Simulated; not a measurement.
Values are calculated unless marked as measured or tabulated.
All-electron atom: No II in [Rn] 5f14 7s1.

Level of theory: Dirac Kohn-Sham, PBE, spin-unpolarised, spherical densities, point nucleus (a radial shooting solver on a logarithmic mesh with Libxc functionals).

Energy parts (eV):
| part | energy |
|---|---|
| total | -1001700.43 |
| kinetic | 1320742.86 |
| electron-nucleus | -2673758.89 |
| Hartree | 367208.79 |
| exchange-correlation | -15893.20 |

Orbitals (lengths in bohr, moments of r in powers of bohr; <r^-3> diverges for s and p1/2):
orbital  occ.  eigenvalue (eV)  <r^-3>   <1/r>
1s1/2       2        -150006.1       -   151.4
2s1/2       2        -29182.98       -   39.23
2p1/2       2        -28206.86       -   38.99
2p3/2       4        -21706.97   51760   25.71
3s1/2       2        -7599.421       -   14.02
3p1/2       2        -7160.504       -   13.87
3p3/2       4        -5622.408   13450   10.34
3d3/2       4        -4966.416    2418   10.24
3d5/2       6        -4676.458    1738   9.621
4s1/2       2        -2048.838       -   5.998
4p1/2       2        -1846.188       -   5.870
4p3/2       4        -1424.929    3756   4.662
4d3/2       4        -1115.401   648.2   4.491
4d5/2       6        -1041.727   451.5   4.271
4f5/2       6        -633.8431   118.2   4.038
4f7/2       8        -613.1365   109.0   3.956
5s1/2       2        -477.9980       -   2.728
5p1/2       2        -393.8168       -   2.609
5p3/2       4        -282.9469   980.6   2.142
5d3/2       4        -162.4417   146.0   1.923
5d5/2       6        -146.2293   99.44   1.833
5f5/2       6         -13.9136   14.12   1.303
5f7/2       8         -11.5805   12.44   1.255
6s1/2       2         -70.6243       -   1.123
6p1/2       2         -45.6425       -  0.9920
6p3/2       4         -29.1034   131.5  0.7831
6d3/2       0          -6.4080   6.002  0.4437
6d5/2       0          -5.7933   3.558  0.4068
7s1/2       1          -9.8128       -  0.3669
7p1/2       0          -6.1004       -  0.2869
7p3/2       0          -4.9056   10.43  0.2415

The highest occupied level is 7s1/2 at -9.813 eV. For comparison, the ionisation energy in NIST's Atomic Spectra Database is 12.93 eV (theoretical). In exact Kohn-Sham theory the highest level is minus the ionisation energy, but local and semilocal functionals leave it too shallow, through self-interaction and a potential that decays too fast; potentials with the right tail come closer. Summed over all electrons, <r^2> = 65.17 bohr^2, which gives a Langevin (diamagnetic) susceptibility term of -51.6 x 10^-6 cm^3/mol.

Beside tabulated values, note that spin-unpolarised runs miss the spin-polarisation part of the exchange energy of open shells.

The calculation behind this needed 0.34 s of wall time on one thread (processor not recorded).
